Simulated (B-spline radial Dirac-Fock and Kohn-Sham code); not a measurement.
**EELS cross sections of the Mt N6 (4f5/2) edge**

System: the free meitnerium atom, [Rn] 5f14 6d7 7s2 (predicted ground configuration). These are calculated numbers from an atomic code on a B-spline grid; the model is the first Born approximation with generalised oscillator strengths from a Dirac-Hartree-Slater potential (longitudinal and transverse terms; continuum final states only, so no white lines or fine structure). The edge is taken at 913.9 eV (orbital energy of the model).

Input file task.json (cfg lists n, l and occupation; rrms is the nuclear radius in fm):

```json
{"items": [{
  "Z": 109,
  "q": 0,
  "cfg": [[1, 0, 2], [2, 0, 2], [2, 1, 6], [3, 0, 2], [3, 1, 6], [3, 2, 10], [4, 0, 2], [4, 1, 6], [4, 2, 10], [4, 3, 14], [5, 0, 2], [5, 1, 6], [5, 2, 10], [5, 3, 14], [6, 0, 2], [6, 1, 6], [6, 2, 7], [7, 0, 2]],
  "A": 277,
  "rrms": 6.0196,
  "do": "eels",
  "beams": [[60, 50], [60, 100], [80, 5], [80, 20], [80, 100], [120, 10], [120, 20], [120, 100], [200, 5], [200, 20], [200, 50], [200, 100], [300, 10], [300, 100]]
}]}
```

Launch: `python xray2_run.py task.json out`

Edge shape dσ/dE in barn per eV:

```tsv
E − edge (eV)	120 kV, 20 mrad	200 kV, 50 mrad	300 kV, 10 mrad
1	0.360	0.405	0.239
3	0.427	0.488	0.283
6	0.502	0.604	0.330
10	0.586	0.793	0.379
15	0.682	1.08	0.430
20	0.758	1.31	0.470
30	0.923	1.60	0.574
40	1.43	2.18	0.913
50	2.72	3.60	1.78
65	7.54	8.87	5.03
80	16.6	18.9	11.2
100	26.8	30.3	18.0
125	29.2	33.3	19.7
150	27.0	31.1	18.2
200	22.1	26.2	14.9
250	18.4	22.4	12.5
300	15.7	19.5	10.6
```

For the first setting the maximum lies 125 eV above the edge, a delayed edge: the centrifugal barrier keeps slow electrons of high angular momentum away from the core. The intensity 300 eV above the edge is 54 % of the maximum.
